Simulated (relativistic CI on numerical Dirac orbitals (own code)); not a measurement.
Radial Dirac CI calculation of P I.

Command:

```sh
python run_levels.py task.json out
```

Input:

```
atom P  Z=15  charge=0  electrons=15
nucleus A=31  rms_radius_fm=3.1889
hamiltonian dirac-coulomb  breit=on  qed=on  c_scale=1
orbitals kli  potential=per-configuration
slater_scale 1
correlation none
mixing on
grid step=0.0125 r_max=102.8
scf mixing=0.4 start=thomas-fermi max_iterations=150 tolerance=1e-10 node_fill=0.2
configurations
  [Ne] 3s2 3p3
  [Ne] 3s2 3p2 3d
  [Ne] 3s 3p4
end
```

Output:

```
SCF 1: [Ne] 3s2 3p3
 iter      energy (Ha)   residual   last orbital (Ha)
    1      -340.190539   7.50e-01     -0.13268
    2      -341.409444   2.13e-01     -0.30706
    3      -341.473371   8.42e-02     -0.33626
    4      -341.487656   1.69e-02     -0.34091
    5      -341.487490   1.12e-03     -0.33516
    6      -341.487466   2.92e-04     -0.33513
    7      -341.487512   1.66e-04     -0.33518
    8      -341.487497   1.63e-05     -0.33504
    9      -341.487495   2.37e-06     -0.33503
   10      -341.487495   3.59e-08     -0.33503
   11      -341.487495   3.84e-09     -0.33503
   12      -341.487495   2.77e-10     -0.33503
   13      -341.487495   3.78e-12     -0.33503
SCF 2: [Ne] 3s2 3p2 3d
 iter      energy (Ha)   residual   last orbital (Ha)
    1      -339.884781   7.96e-01     -0.05574
    2      -341.107241   2.25e-01     -0.07717
    3      -341.194538   8.76e-02     -0.07112
    4      -341.218834   1.27e-02     -0.06148
    5      -341.220359   6.96e-03     -0.05974
    6      -341.220368   7.57e-04     -0.05860
    7      -341.220482   1.90e-04     -0.05837
    8      -341.220521   2.43e-05     -0.05812
    9      -341.220521   1.13e-05     -0.05812
   10      -341.220521   7.10e-07     -0.05811
   11      -341.220521   4.98e-07     -0.05811
   12      -341.220521   4.41e-08     -0.05811
   13      -341.220521   7.76e-09     -0.05811
   14      -341.220521   4.92e-10     -0.05811
   15      -341.220521   8.07e-11     -0.05811
SCF 3: [Ne] 3s 3p4
 iter      energy (Ha)   residual   last orbital (Ha)
    1      -339.607480   8.14e-01     -0.13268
    2      -341.065900   2.05e-01     -0.33784
    3      -341.120799   8.92e-02     -0.35212
    4      -341.136456   1.70e-02     -0.34599
    5      -341.136407   1.22e-03     -0.33806
    6      -341.136404   2.16e-04     -0.33832
    7      -341.136443   2.08e-04     -0.33831
    8      -341.136426   1.56e-05     -0.33817
    9      -341.136424   3.42e-06     -0.33816
   10      -341.136424   3.43e-08     -0.33816
   11      -341.136424   2.15e-09     -0.33816
   12      -341.136424   2.84e-10     -0.33816
   13      -341.136424   1.95e-11     -0.33816
orbital energies (Ha): 1s -76.4539  2s -6.5403  2p1/2 -4.7248  2p3/2 -4.6915  3s -0.6401  3p1/2 -0.3368  3p3/2 -0.3350
configuration averages (Ha): Dirac-Coulomb, Breit, QED
  3s2 3p3                       -341.487495    0.069565    0.045721
  3s2 3p2 3d                    -341.220521    0.069521    0.045749
  3s 3p4                        -341.136424    0.069527    0.045587
levels: no., configuration, term, J, E (cm-1), weight
   1 3s2 3p3                4S*  3/2              0.0  1.00
   2 3s2 3p3                2D*  3/2          14786.8  1.00
   3 3s2 3p3                2D*  5/2          14799.9  1.00
   4 3s2 3p3                2P*  1/2          24650.3  1.00
   5 3s2 3p3                2P*  3/2          24682.6  1.00
   6 3s 3p4                 4P   5/2          59781.1  0.54
   7 3s 3p4                 4P   3/2          59956.6  0.54
   8 3s 3p4                 4P   1/2          60059.7  0.54
   9 3s2 3p2 3d             4F   3/2          66057.3  0.98
  10 3s2 3p2 3d             4F   5/2          66141.1  0.99
  11 3s2 3p2 3d             2P   3/2          66171.3  0.96
  12 3s2 3p2 3d             4F   7/2          66264.7  0.98
  13 3s2 3p2 3d             2P   1/2          66374.3  0.96
  14 3s2 3p2 3d             4F   9/2          66440.5  1.00
lowest total energy -341.439640 Ha
end: converged
```

Against the reference input this run has: start potential thomas-fermi, node fill of the KLI weights 0.2, SCF tolerance 1e-10. The reference run ends at -341.441675 Ha with Breit and QED terms.

With so few configurations and no correlation, terms lie too far apart (by 10 to 50 % or more near neutrality), their order can be wrong, and levels of other configurations are missing.
